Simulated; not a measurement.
Species: Hs I. Configuration: [Rn] 5f14 6d6 7s2. All-electron calculation, scalar-relativistic Kohn-Sham, LDA (Slater exchange, Perdew-Wang correlation), spin-polarised, spherical densities, finite nucleus; open shells are filled with parallel spins first (spin-orbit coupling, left out, can overturn this in heavy ions); Fermi nuclear charge, rms radius 5.97 fm (estimated from 0.836 A^(1/3) + 0.57 fm); hard spherical wall at 3.5 bohr. Program: a radial shooting solver on a logarithmic mesh with Libxc functionals.

Unscreened Slater integrals over Kohn-Sham orbitals (eV). They are taken over the spin-up orbitals. Empty in this configuration: 7p.

integral,value
"F0(7s,7s)",11.656
"F0(7s,6d)",12.421
"G2(7s,6d)",4.9863
"F0(7s,5f)",14.325
"G3(7s,5f)",0.88041
"F0(7s,7p)",11.299
"G1(7s,7p)",6.7208
"F0(6d,6d)",13.752
"F2(6d,6d)",7.6643
"F4(6d,6d)",5.2230
"F0(6d,5f)",16.781
"F2(6d,5f)",5.0365
"F4(6d,5f)",2.5084
"G1(6d,5f)",1.9322
"G3(6d,5f)",1.6477
"G5(6d,5f)",1.3015
"F0(6d,7p)",11.970
"F2(6d,7p)",5.8635
"G1(6d,7p)",2.9764
"G3(6d,7p)",2.7293
"F0(5f,5f)",30.461
"F2(5f,5f)",15.379
"F4(5f,5f)",10.186
"F6(5f,5f)",7.5419
"F0(5f,7p)",14.080
"F2(5f,7p)",3.5793
"G2(5f,7p)",1.0888
"G4(5f,7p)",0.99744
"F0(7p,7p)",11.057
"F2(7p,7p)",6.2393

Derived for the open shells (J is the average intra-shell exchange parameter used in DFT+U). 6d: Racah B = F2/49 - 5 F4/441 = 0.09720 eV, C = 35 F4/441 = 0.4145 eV, C/B = 4.26, F4/F2 = 0.681, J = (F2 + F4)/14 = 0.9205 eV.

Time and hardware: the calculation behind this took 0.43 s of wall time on one thread (processor not recorded).
